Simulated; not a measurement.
Results of a calculation; reference values are marked as such.
Sg4+, configuration [Rn] 5f14 6d2.

Code: a radial shooting solver on a logarithmic mesh with Libxc functionals. Model: scalar-relativistic Kohn-Sham, PW91, spin-polarised, spherical densities, finite nucleus; open shells are filled with parallel spins first (spin-orbit coupling, left out, can overturn this in heavy ions); Fermi nuclear charge, rms radius 5.97 fm (estimated from 0.836 A^(1/3) + 0.57 fm).

Energy parts (eV):
part                       energy
total                 -1100811.32
kinetic                1394555.50
electron-nucleus      -2873711.08
Hartree                 395099.29
exchange-correlation    -16755.03

Orbitals (lengths in bohr, moments of r in powers of bohr; r(90%) holds 90 % of the orbital's charge):
| orbital | occ. | eigenvalue (eV) | <r> | <r^4> | r(90%) |
|---|---|---|---|---|---|
| 1s down | 1 | -165752.4 | 0.01087 | 8.797e-08 | 0.0205 |
| 1s up | 1 | -165752.4 | 0.01087 | 8.797e-08 | 0.0205 |
| 2s up | 1 | -32888.23 | 0.04558 | 0.00001112 | 0.0718 |
| 2s down | 1 | -32888.17 | 0.04558 | 0.00001112 | 0.0718 |
| 2p up | 3 | -25646.15 | 0.04465 | 0.00001216 | 0.0734 |
| 2p down | 3 | -25646.10 | 0.04465 | 0.00001216 | 0.0734 |
| 3s up | 1 | -8699.862 | 0.1184 | 0.0003926 | 0.174 |
| 3s down | 1 | -8699.847 | 0.1184 | 0.0003926 | 0.174 |
| 3p up | 3 | -6749.721 | 0.1262 | 0.0005379 | 0.189 |
| 3p down | 3 | -6749.706 | 0.1262 | 0.0005379 | 0.189 |
| 3d up | 5 | -5421.434 | 0.1159 | 0.0004270 | 0.179 |
| 3d down | 5 | -5421.400 | 0.1159 | 0.0004270 | 0.179 |
| 4s up | 1 | -2429.418 | 0.2530 | 0.007439 | 0.362 |
| 4s down | 1 | -2429.375 | 0.2530 | 0.007439 | 0.362 |
| 4p up | 3 | -1796.624 | 0.2796 | 0.01138 | 0.403 |
| 4p down | 3 | -1796.585 | 0.2796 | 0.01138 | 0.403 |
| 4d up | 5 | -1290.454 | 0.2886 | 0.01387 | 0.425 |
| 4d down | 5 | -1290.408 | 0.2886 | 0.01387 | 0.425 |
| 4f up | 7 | -798.9812 | 0.2762 | 0.01322 | 0.421 |
| 4f down | 7 | -798.9383 | 0.2762 | 0.01322 | 0.421 |
| 5s up | 1 | -619.9378 | 0.5058 | 0.1137 | 0.712 |
| 5s down | 1 | -619.8331 | 0.5059 | 0.1138 | 0.712 |
| 5p up | 3 | -413.1086 | 0.5793 | 0.2005 | 0.821 |
| 5p down | 3 | -413.0204 | 0.5793 | 0.2005 | 0.821 |
| 5d up | 5 | -234.3088 | 0.6615 | 0.3658 | 0.957 |
| 5d down | 5 | -234.2206 | 0.6614 | 0.3649 | 0.956 |
| 6s up | 1 | -131.6440 | 1.079 | 2.384 | 1.53 |
| 6s down | 1 | -131.0530 | 1.075 | 2.343 | 1.52 |
| 6p up | 3 | -81.0080 | 1.348 | 5.996 | 1.93 |
| 6p down | 3 | -79.8423 | 1.340 | 5.880 | 1.92 |
| 5f up | 7 | -70.7293 | 0.8591 | 1.384 | 1.33 |
| 5f down | 7 | -70.4369 | 0.8546 | 1.340 | 1.32 |
| 6d up | 2 | -41.0025 | 1.881 | 24.47 | 2.75 |
| 6d down | 0 | -39.4042 | 1.884 | 24.67 | 2.77 |

The highest occupied level is 6d up at -41.002 eV. The density falls to 0.001 e/bohr^3 at r = 3.36 bohr. For comparison, the ionisation energy in NIST's Atomic Spectra Database is 47.2 eV (semi-empirical). In exact Kohn-Sham theory the highest level is minus the ionisation energy, but local and semilocal functionals leave it too shallow, through self-interaction and a potential that decays too fast; potentials with the right tail come closer.

The run behind this needed 0.4 s of wall time on one thread (processor not recorded).
